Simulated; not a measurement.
Values are calculated unless marked as measured or tabulated.
Initial-state core-level shifts of the bohrium ion Bh2+ when its valence configuration changes from [Rn] 5f14 6d4 7s1. Level of theory: scalar-relativistic Kohn-Sham, PBEsol, spin-polarised, spherical densities, finite nucleus; open shells are filled with parallel spins first (spin-orbit coupling, left out, can overturn this in heavy ions); Fermi nuclear charge, rms radius 5.97 fm (estimated from 0.836 A^(1/3) + 0.57 fm) (a radial shooting solver on a logarithmic mesh with Libxc functionals). Shifts are changes of the shell-averaged eigenvalues in eV (positive: less bound); the change of the density at the nucleus, which sets a Mossbauer isomer shift, is in e/bohr^3, on a base of 2.563e+07.

valence	2s	3s	5s	6p	density at nucleus
5f14 6d4 7p1	-1.955	-1.957	-1.959	-1.886	-1151
5f13 6d5 7s1	-7.793	-8.410	-7.802	-2.895	+498
5f13.5 6d4.5 7s1	-3.877	-4.179	-3.890	-1.463	+247
5f13 6d4 7s1 7p1	-12.026	-12.608	-11.961	-6.721	+599
5f14 6d3 7s1 7p1	-4.114	-4.081	-4.051	-3.746	+92
5f13.5 6d3.5 7s1 7p1	-8.051	-8.319	-7.995	-5.249	+344
5f13 6d4 7s2	-10.233	-10.813	-10.163	-5.039	+1709
5f14 6d2 7s1 7p2	-8.264	-8.189	-8.118	-7.443	+193
5f14 6d2 7s2 7p1	-6.538	-6.463	-6.389	-5.834	+1376

Timing: 10 timed runs behind this needed 0.42 to 0.47 s of wall time each (median 0.44 s), on one thread (processor not recorded).
